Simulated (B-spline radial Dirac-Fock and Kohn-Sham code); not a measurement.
These are calculated numbers from an atomic code on a B-spline grid; the model is multi-electron Dirac-Fock with separately optimised hole states, Breit and Lamb-shift corrections added in first order. Electron correlation is not included.

Question: An atom or ion in its tabulated ground configuration has these computed binding energies (the last is its least bound level). Which is it?

```csv
level,binding energy (eV)
L1,22812.9
L3,17989.7
M2,5748.9
M5,4043.6
N2,1706.9
O2,619.7
"O4,5",442.1
```

Answer: Np¹⁸⁺: Z = 93 with 75 electrons, [Xe] 4f14 5d7.

Question: Identify the element and charge state from the binding energies below (tabulated ground configuration; the least bound level is included).

```csv
level,binding energy (eV)
L1,4884.5
L2,4561.4
M1,1122.7
M3,943.5
N1,322.4
N2,273.5
"N4,5",187.5
```

Answer: Sb⁹⁺: Z = 51 with 42 electrons, [Kr] 4d6.

Question: An atom or ion in its tabulated ground configuration has these computed binding energies (the last is its least bound level). Which is it?

| level | binding energy (eV) |
| --- | --- |
| K | 1887.5 |
| L1 | 350.5 |
| L2,3 | 330.1 |

Answer: Al⁸⁺: Z = 13 with 5 electrons, [He] 2s2 2p1. The hydrogen-like estimate √(E/Ry) = 11.8 for the K level lies 1.2 below Z; the outermost level, at 330.1 eV, points to the charge.

Question: An atom or ion in its tabulated ground configuration has these computed binding energies (the last is its least bound level). Which is it?

| level | binding energy (eV) |
| --- | --- |
| K | 37631.6 |
| L1 | 8301.6 |
| L2 | 7995.0 |
| L3 | 7659.9 |

Answer: Xe⁴⁴⁺: Z = 54 with 10 electrons, [He] 2s2 2p6. The hydrogen-like estimate √(E/Ry) = 52.6 for the K level lies 1.4 below Z (screening lowers it, relativity raises it); the outermost level, at 7659.9 eV, points to the charge.
